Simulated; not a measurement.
The polonium ion Po31+, configuration [Kr] 4d10 4f7. All-electron calculation, non-relativistic Kohn-Sham, LB94 model potential, spin-polarised, spherical densities, point nucleus; open shells are filled with parallel spins first (spin-orbit coupling, left out, can overturn this in heavy ions); relativity is left out, which matters for an element this heavy. Program: a radial shooting solver on a logarithmic mesh with Libxc functionals.

Radial electron density D(r) = 4 pi r^2 rho(r):

```
   r/bohr * D(r) (the largest magnitude, 152, reaches the edge; | marks zero)
 0.001585 |   *
 0.002015 |     *
 0.002562 |       *
 0.003283 |           *
 0.004173 |                *
 0.005305 |                     *
 0.006798 |                            *
 0.008642 |                                 *
  0.01107 |                                     *
  0.01408 |                                      *
   0.0179 |                                     *
  0.02293 |                                   *
  0.02916 |                                     *
  0.03706 |                                            *
   0.0475 |                                                     *
  0.06038 |                                                      *
  0.07737 |                                                *
  0.09836 |                                             *
    0.125 |                                                  *
   0.1602 |                                                *
   0.2037 |                                   *
    0.261 |                           *
   0.3318 |                              *
   0.4218 |                         *
   0.5406 |           *
   0.6872 |  *
   0.8736 *
    1.119 *
```

D(r) has 4 maxima, at r = 0.0134, 0.0557, 0.139, 0.345 bohr, and minima at 0.0233, 0.0945, 0.261 bohr, inside which lie 1.93, 11.55, 30.51 electrons.

Cost: the run behind this took 0.12 s of wall time on one thread (processor not recorded).
